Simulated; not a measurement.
Species: the astatine ion At29+. Configuration: [Kr] 4d10 4f10 (the NIST ground configuration).

All-electron calculation, scalar-relativistic Kohn-Sham, PBEsol, spin-polarised, spherical densities, finite nucleus; open shells are filled with parallel spins first (spin-orbit coupling, left out, can overturn this in heavy ions); Fermi nuclear charge, rms radius 5.5391 fm. Program: a radial shooting solver on a logarithmic mesh with Libxc functionals.

Energy parts (hartree):
part                       energy
total                 -22455.1204
kinetic                25682.3393
electron-nucleus      -54359.3316
Hartree                 6591.6446
exchange-correlation    -369.7726

Orbitals (lengths in bohr, moments of r in powers of bohr):
\begin{tabular}{lrrr}
orbital & occ. & eigenvalue (hartree) & <r> \\ \hline
1s up & 1 & -3555.409 & 0.01529 \\
1s down & 1 & -3555.410 & 0.01529 \\
2s up & 1 & -672.0996 & 0.06432 \\
2s down & 1 & -672.0918 & 0.06432 \\
2p up & 3 & -576.9892 & 0.05882 \\
2p down & 3 & -576.9829 & 0.05882 \\
3s up & 1 & -188.9438 & 0.1657 \\
3s down & 1 & -188.7732 & 0.1656 \\
3p up & 3 & -161.9199 & 0.1682 \\
3p down & 3 & -161.7441 & 0.1680 \\
3d up & 5 & -135.6216 & 0.1524 \\
3d down & 5 & -135.4855 & 0.1523 \\
4s up & 1 & -68.15454 & 0.3557 \\
4s down & 1 & -67.90162 & 0.3560 \\
4p up & 3 & -59.03129 & 0.3767 \\
4p down & 3 & -58.79204 & 0.3770 \\
4d up & 5 & -48.97959 & 0.3864 \\
4d down & 5 & -48.74349 & 0.3870 \\
4f up & 7 & -38.20968 & 0.3754 \\
4f down & 3 & -37.94653 & 0.3764 \\
\end{tabular}

The highest occupied level is 4f down at -1032.6 eV. The spin density at the nucleus is -43.50 e/bohr^3 (1s 0.11, 2s -9.37, 3s -77.09, 4s 42.85). The electron density at the nucleus is 3.796e+06 e/bohr^3 (large components only). The density falls to 0.001 e/bohr^3 at r = 1.19 bohr.

Time and hardware: the calculation behind this took 0.26 s of wall time on one thread (processor not recorded).
